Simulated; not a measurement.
Reaction (hydrogen abstraction from a C–H bond): `C[SiH](O)F` + `F[C](F)F`• → `[CH2][SiH](O)F`• + trifluoromethane

Program: an electronic-structure code. Geometries: PBE0-D4/def2-TZVP. ΔE: electronic, gas phase. CBS: MP2 limit from def2 TZ/QZ plus the TZ coupled-cluster correction, frozen cores. This one scheme is used for every species. DFT in def2-TZVPP. HSE06 is defined as in plane-wave codes. No spin–orbit coupling; open shells (•) take unrestricted orbitals. Each species was taken in one conformer, which may not be the lowest.

```
        level  ΔE (kcal/mol)  difference from CCSD(T)/CBS
      BLYP-D4           -2.3                          3.1
    r2SCAN-D4           -3.0                          2.4
       B97M-V           -4.4                          1.0
     HSE06-D4           -2.7                          2.7
       B2PLYP           -4.0                          1.4
       revPBE           -1.6                          3.8
        HSE06           -2.8                          2.6
 MP2/def2-SVP           -2.8                          2.6
CCSD/def2-SVP           -4.6                          0.8
HF/def2-QZVPP           -7.7                         -2.3
  CCSD(T)/CBS           -5.4                            0
```

Largest T1 diagnostic among the species: 0.014.

At CCSD(T), def2-SVP lies +1.5 kcal/mol from the extrapolated value and def2-TZVPP +0.1 kcal/mol. Leaving LDA and LC-ωPBE aside and taking each functional with its dispersion term where it has one, the values, not all of them listed here, spread over 4.3 kcal/mol, from BHLYP-D4 to PBE-D4. LDA lies +1.7 kcal/mol from PBE without D4.

CCSD(T)/CBS has its own doubt, a few kJ/mol and more with outer-core shells, so smaller differences from it don't rank the levels.

Wall times of runs on species here (4 to 9 atoms): LC-wPBE/def2-TZVPP single point, 0.7 s on 4 threads; BHLYP-D4/def2-TZVPP single point (4 runs), 0.65 to 2.6 s each on 2 to 4 threads; MP2/def2-QZVPP single point (3 runs), 6.5 to 17 s each on 2 to 4 threads; CCSD(T)/def2-QZVPP single point, 44 s on 4 threads. They ran on Arm Neoverse V2 or Intel Xeon Platinum 8581C (where recorded). Some hosts were shared, so the times are rough. The program was a development build.
